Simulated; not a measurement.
Constitutional and geometric isomers with formula C5H6. Gas-phase values, no solvent. One relaxed conformer stands for each flexible species; it need not be the lowest. Strings in code marks are SMILES.

Quantity: electronic energy of isomers of C5H6 relative to `C1=CCC=C1`, in kcal/mol. The restricted reference of `C=C=CC=C`, `C1=CCC=C1` and `C#CCC=C` is unstable towards unrestricted orbitals.

A: `C=C=CC=C`
B: `C#CCC=C`
C: `C=C1[C@H]2C[C@@H]12`

**Question.** Rank these by electronic energy of isomers of C5H6 relative to `C1=CCC=C1` (lowest first), as frozen-core CCSD(T)/6-31g // B3LYP-D3(BJ)/def2-TZVP gives it.

**Answer.** A (22.9 kcal/mol), B (28.6 kcal/mol), C (65.2 kcal/mol)
